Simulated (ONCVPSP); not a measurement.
# neodymium: ONCV pseudisation with LDA (Perdew-Wang 92), scalar-relativistic reference atom.

Input for ONCVPSP 4.0.1:

```
# ATOM AND REFERENCE CONFIGURATION
# atsym  z   nc   nv     iexc    psfile
  Nd 60.00   10    4  -001012      upf
#
#   n    l    f
    1    0    2.00
    2    0    2.00
    2    1    6.00
    3    0    2.00
    3    1    6.00
    3    2   10.00
    4    0    2.00
    4    1    6.00
    4    2   10.00
    4    3    3.00
    5    0    2.00
    5    1    6.00
    5    2    1.00
    6    0    1.00
#
# PSEUDOPOTENTIAL AND OPTIMIZATION
# lmax
    2
#
#   l,   rc,      ep,       ncon, nbas, qcut
    0    2.65    0.00    4    7    5.10
    1    0.60    0.00    3    7   10.90
    2    3.35    0.00    4    8    4.80
#
# LOCAL POTENTIAL
# lloc, lpopt,  rc(5),   dvloc0
    4    5    0.60    4.00
#
# VANDERBILT-KLEINMAN-BYLANDER PROJECTORs
# l, nproj, debl
    0    2    2.70
    1    2    0.30
    2    2    2.20
#
# MODEL CORE CHARGE
# icmod, fcfact, rcfact
    1    0.60    0.00
#
# LOG DERIVATIVE ANALYSIS
# epsh1, epsh2, depsh
   -3.00    5.00    0.02
#
# OUTPUT GRID
# rlmax, drl
    6.00    0.01
#
# TEST CONFIGURATIONS
# ncnf
    4
# nvcnf
#   n    l    f
    4
    5    0    2.00
    5    1    6.00
    5    2    1.00
    6    0    2.00
#
    4
    5    0    2.00
    5    1    6.00
    5    2    1.00
    6    0    0.00
#
    4
    5    0    2.00
    5    1    6.00
    5    2    0.00
    6    0    0.00
#
    4
    5    0    1.00
    5    1    6.00
    5    2    1.00
    6    0    2.00
#
```

Command:

```bash
oncvpsp.x < Nd.dat > Nd.out
```

Output (shortened: citation, most of the input echo, consistency checks and plot data are left out):

```
[... start of the log left out ...]
         0.00100     0.02721        6.65
         0.00010     0.00272        8.13
         0.00001     0.00027        9.24

Calculating optimized projector #   2

 for l=   2

    Fraction of norm inside rc  0.217158
    Optimizing pswf for qcut=   4.80 a_B^-1,  ecut=  11.53 Ha
    Residual kinetic energy error=  2.48D-07 Ha

    Energy error per electron        Cutoff
         Ha          eV             Ha
         0.01000     0.27211        6.66
         0.00100     0.02721        8.43
         0.00010     0.00272        9.62
         0.00001     0.00027       10.65

Construct Vanderbilt / Kleinmman-Bylander projectors

B matrix Hermiticity error, ll=   0
   1   2    1.2700E-04

  Orthonormal projector coefficients  2.4543E+01  1.1047E+00

B matrix Hermiticity error, ll=   1
   1   2    1.1503E-04

  Orthonormal projector coefficients -1.9459E+03  3.0863E+01

B matrix Hermiticity error, ll=   2
   1   2    8.4817E-05

  Orthonormal projector coefficients  1.1123E+01  9.7446E-01
oncvpsp: lschvkbb ERROR   2   1 100
```

The run stopped because the bound-state solver with the separable projectors failed.

The run took about 2.1 s on one core of a shared server CPU.
